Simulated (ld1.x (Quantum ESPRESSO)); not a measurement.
**Building the PAW potential for Tm (PBE, scalar-relativistic).**

```
Element                 : thulium (Tm)
Generator               : ld1.x (Quantum ESPRESSO) 7.5
Type                    : PAW
Functional              : PBE
Relativity              : scalar-relativistic
Frozen core             : [Kr] 4d10 5s2
Valence charge          : 21
Reference configuration : 4f13 5p6 5d0 6s2 6p0
Partial waves           : 6s (bound): rcut 2.10, rcutus 2.50 bohr; 6s channel at 0.3 Ry: rcut 2.10, rcutus 2.50 bohr; 5p (bound): rcut 2.35, rcutus 2.75 bohr; 6p (bound, empty): rcut 2.35, rcutus 2.75 bohr; 5d (bound, empty): rcut 3.20, rcutus 3.45 bohr; 5d channel at 0.5 Ry: rcut 3.20, rcutus 3.45 bohr; 4f (bound): rcut 1.35, rcutus 1.45 bohr; 4f channel at 0.75 Ry: rcut 1.35, rcutus 1.45 bohr
Local potential         : all-electron potential smoothed inside 3.10 bohr (lloc = -2)
Core correction         : a·sin(br)/r model core, default radius (ld1.x builds one for every PAW set, though the input has nlcc=.false.)
Augmentation charge     : BESSEL, radius 1.50 bohr
```

(1) Does this generation succeed?

## Answers

(1) No. ld1.x (Quantum ESPRESSO) 7.5 stopped with "run_pseudo: Errors in PS-KS equation": the pseudo-atom solver did not find the valence states with the expected number of nodes, which is the usual sign of a ghost state. Before that it printed "Warning: n=1, l=0 expected 0 nodes, found 1".

Cost: the calculation behind this lasted 0.68 s of wall time on one thread (processor not recorded).
